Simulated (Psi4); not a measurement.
H6BN, triplet, at the geometry of the source list (a higher spin typed on purpose: for a closed-shell molecule this is an excited state). Base run: HF/STO-3G run with Psi4 1.11.

Geometry (Å):
```xyz
8

B     -0.8245     0.1085    -0.0179
N      0.8209    -0.1100     0.0183
H     -1.2258    -0.6309    -0.8597
H     -0.9857     1.2574    -0.2883
H     -1.2076    -0.1723     1.0738
H      1.0181    -1.0668     0.2875
H      1.2158     0.5354     0.6928
H      1.1889     0.0788    -0.9066
```
Charge 0, spin multiplicity 3.
Orbitals are unrestricted.
All else is at Psi4's defaults (density fitting).

The base run was repeated with changes; each row names its change, and settings that it needs were set with it.

```json
[
 {"change": "base", "basis functions": "16", "E (Eh)": "-81.08129", "dipole (D)": "3.48"},
 {"change": "basis = cc-pVTZ-DK; relativity = none (with scf_type pk)", "basis functions": "144", "E (Eh)": "-82.37486", "dipole (D)": "2.17"},
 {"change": "basis = cc-pVTZ-DK; relativity = spin-free X2C (with scf_type pk)", "basis functions": "144", "E (Eh)": "-82.41262", "dipole (D)": "2.17"},
 {"change": "basis = cc-pVDZ-DK; relativity = none (with scf_type pk)", "basis functions": "58", "E (Eh)": "-82.32454", "dipole (D)": "1.64"},
 {"change": "basis = cc-pVDZ-DK; relativity = spin-free X2C (with scf_type pk)", "basis functions": "58", "E (Eh)": "-82.36248", "dipole (D)": "1.64"}
]
```

Total energies compare only within one method and basis.

Open shells are given as the SCF converged; they aren't shown to be the lowest states, and a large step between rows can be another state.

Basis sets contracted for a relativistic Hamiltonian are a mismatch without it, so the rows without relativity aren't non-relativistic limits. No row has spin-orbit coupling; sets with core potentials leave out the core electrons.
